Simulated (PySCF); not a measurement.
[Cr(CN)6]3- holds Cr(III), d3, at total charge -3. The structure is a PBE0-D3(BJ)/def2-SVP, IEF-PCM water geometry optimised for multiplicity 4; coordination octahedral, point group Oh, metal–donor distances 2.07 Å.

Method (PySCF 2.14, density fitting): CASSCF(3,5) with orbitals averaged over all microstates of the shell, strongly contracted NEVPT2 on the averaged canonical orbitals; basis x2c-TZVPall on the metal, x2c-SVPall elsewhere; spin-free X2C; IEF-PCM water; spin-orbit coupling by state interaction with the mean-field operator over all roots.

CASSCF energies above the lowest CASSCF root:

```tsv
state	CASSCF / cm⁻¹
4A2g	0
2Eg	18150
2T1g	19000
4T2g	24306
2T2g	27784
4T1g	33679
2A1g	38812
2T2g	40974
2T1g	42228
2Eg	44428
2T1g	48114
4T1g	53225
2T2g	55419
2A2g	57450
2T1g	65373
2T2g	67108
2Eg	69324
2T1g	74351
2T2g	92569
2Eg	96904
```

Q: How does dynamic correlation (SC-NEVPT2) move these states?

A: 
| state | NEVPT2 / cm⁻¹ | shift / cm⁻¹ |
| --- | --- | --- |
| 4A2g | 0 | 0 |
| 2Eg | 16049 | -2101 |
| 2T1g | 16796 | -2203 |
| 4T2g | 29707 | +5401 |
| 2T2g | 24869 | -2915 |
| 4T1g | 37792 | +4113 |
| 2A1g | 42519 | +3707 |
| 2T2g | 44633 | +3659 |
| 2T1g | 45570 | +3342 |
| 2Eg | 46943 | +2515 |
| 2T1g | 50682 | +2568 |
| 4T1g | 61547 | +8322 |
| 2T2g | 55056 | -363 |
| 2A2g | 57101 | -348 |
| 2T1g | 73894 | +8521 |
| 2T2g | 73999 | +6892 |
| 2Eg | 68302 | -1022 |
| 2T1g | 79770 | +5418 |
| 2T2g | 93377 | +808 |
| 2Eg | 105012 | +8107 |

NEVPT2 lifts 4T2g from 24306 to 29707 cm⁻¹; on the d shell alone it tends to overshoot states that fill the eg-type orbitals. An active orbital has only 0.72 squared overlap with the free ion's shell, so the metal shell alone is a small active space here. NEVPT2 on the d shell alone tends to put d–d bands too high for such charged or covalently bound ions.

Timing: the PySCF run behind this (13 atoms in its input) took 38 s of wall time on one thread of Arm Neoverse V2, with a peak memory of 0.98 GiB. The host was shared with other jobs.
